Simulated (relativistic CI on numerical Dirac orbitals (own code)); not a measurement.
**Bk⁴⁺ (5f7) in a crystal field**

Calculated by Dirac-Coulomb-Breit CI, KLI orbitals optimised for each configuration, model QED (radiative potential, 1s self-energy scaled to tabulated hydrogen-like ionisation energies), valence Slater integrals scaled by 0.7, one configuration in a parametric crystal field (own radial code).

Field parameters in Wybourne normalisation; cubic f-shell fields have B⁴₄ = √(5/14) B⁴₀ and B⁶₄ = −√(7/2) B⁶₀. The field is a parameter set, without covalency.

S and J are read from ⟨S²⟩ = S(S + 1) and ⟨J²⟩ = J(J + 1) of each level; they are not fictitious spins.

D3h, B20 = -1280, B40 = -630, B60 = 250, B66 = 1750 cm⁻¹, the lowest 16 levels:

| E (cm⁻¹) | Degeneracy | S | J |
| --- | --- | --- | --- |
| 0.0 | 2 | 3.16 | 3.50 |
| 13.5 | 2 | 3.17 | 3.50 |
| 38.4 | 2 | 3.17 | 3.50 |
| 69.9 | 2 | 3.17 | 3.50 |
| 14188 | 2 | 1.97 | 3.51 |
| 14293 | 2 | 1.96 | 3.52 |
| 14340 | 2 | 1.95 | 3.51 |
| 14871 | 2 | 1.97 | 3.51 |
| 19089 | 2 | 2.26 | 2.53 |
| 19253 | 2 | 2.26 | 2.58 |
| 19303 | 2 | 2.27 | 2.77 |
| 20146 | 2 | 2.23 | 3.52 |
| 20212 | 2 | 2.23 | 3.53 |
| 20245 | 2 | 2.22 | 3.49 |
| 20553 | 2 | 2.22 | 3.51 |
| 20937 | 2 | 2.06 | 4.50 |

Principal g values of the ground doublet: 1.89, 7.54, 7.54.

Oh, B40 = 6610, B60 = 2360 cm⁻¹, the lowest 16 levels:

| E (cm⁻¹) | Degeneracy | Irrep | S | J |
| --- | --- | --- | --- | --- |
| 0.0 | 2 | Γ7 | 3.15 | 3.51 |
| 44.8 | 4 | Γ8 | 3.16 | 3.51 |
| 99.4 | 2 | Γ6 | 3.17 | 3.51 |
| 13373 | 2 | Γ7 | 1.96 | 3.59 |
| 13780 | 4 | Γ8 | 1.95 | 3.60 |
| 15484 | 2 | Γ6 | 2.04 | 3.69 |
| 18220 | 2 | Γ7 | 2.25 | 2.95 |
| 18866 | 4 | Γ8 | 2.26 | 3.24 |
| 19659 | 2 | Γ6 | 2.14 | 3.73 |
| 19729 | 2 | Γ7 | 2.22 | 3.56 |
| 20152 | 4 | Γ8 | 2.12 | 4.13 |
| 20277 | 4 | Γ8 | 2.15 | 3.97 |
| 21193 | 4 | Γ8 | 2.15 | 4.47 |
| 21725 | 4 | Γ8 | 2.24 | 3.34 |
| 21894 | 2 | Γ6 | 2.08 | 5.02 |
| 22403 | 2 | Γ6 | 2.04 | 7.19 |

Principal g values of the ground doublet: 5.64, 5.64, 5.64.

The next free-ion level lies 14425 cm⁻¹ above the lowest; the field splits the ground level into components whose J stays near 7/2 as long as their spread is small against that gap.

Levels of this model without a field, named by their leading LS term (the scale mimics covalency, so terms lie below those of the real free ion): 8S°_7/2 0, 4D°_7/2 14425, 6P°_5/2 19270, 6I°_7/2 20263, 6I°_9/2 21121, 6P°_3/2 22052, 6I°_17/2 23042, 6I°_11/2 23896 cm⁻¹.
